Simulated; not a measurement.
Reactions of AlBH4O (`O[BH][AlH2]`).

Program: an electronic-structure code. Geometries: PBE0-D4/def2-TZVP. ΔE: electronic, gas phase. CCSD(T)/CBS adds triple-zeta CCSD(T) − MP2 to the extrapolated MP2 energy (def2 sets, frozen cores). This one scheme is used for every species. Functionals use def2-TZVPP. B3LYP here is the variant with VWN-RPA as its local correlation; programs differ in this. For Ga, Se outer-core shells are correlated without core-valence functions, which leaves a few kJ/mol of doubt a bond. Scalar relativity is left out up to krypton. One conformer a species, not always the lowest.

| reaction | B3LYP-D4 (kJ/mol) | CCSD(T)/CBS(def2) (kJ/mol) |
| --- | --- | --- |
| `O[BH][AlH2]` + HCl → `[AlH2][BH]Cl` + H₂O | 40 | 32 |
| `O[BH][AlH2]` + `CC` → `CC[BH][AlH2]` + H₂O | 140 | 131 |
| `O[BH][AlH2]` + `NCS` → `OBNCS` + `[AlH3]` | -167 | -161 |
| `O[BH][AlH2]` + `[OH][GaH2]` → `[AlH2][O][GaH2]` + `BO` | -198 | -196 |
| `O[BH][AlH2]` + NH₃ → `NBO` + `[AlH3]` | -159 | -154 |
| `O[BH][AlH2]` + `NC#C[SiH3]` → `[AlH2][NH]C#C[SiH3]` + `BO` | -153 | -153 |
| `O[BH][AlH2]` + `C[SeH]` → `C[Se][BH][AlH2]` + H₂O | 25 | 12 |
| `O[BH][AlH2]` + H–F → `F[BH][AlH2]` + H₂O | 0 | 3 |
| `O[BH][AlH2]` + H₂ → `[BH2][AlH2]` + H₂O | 119 | 111 |
| `O[BH][AlH2]` + `O[SiH2]O` → `O[SiH2][O][AlH2]` + `BO` | -207 | -205 |

Largest T1 diagnostic: 0.015, for `[OH][GaH2]`.

Wall-clock times of runs on species here (2 to 12 atoms): PBE0-D4/def2-TZVPP single point (24 runs), 0.05 to 4.1 s each; PBE0-D4/def2-TZVP vibrational analysis (22 runs), 0.15 s to 3.8 min each. They ran on 2 to 4 threads of various AMD EPYC, Arm Neoverse and Intel Xeon processors (where recorded). Some hosts were shared with other jobs. The program was a development build.
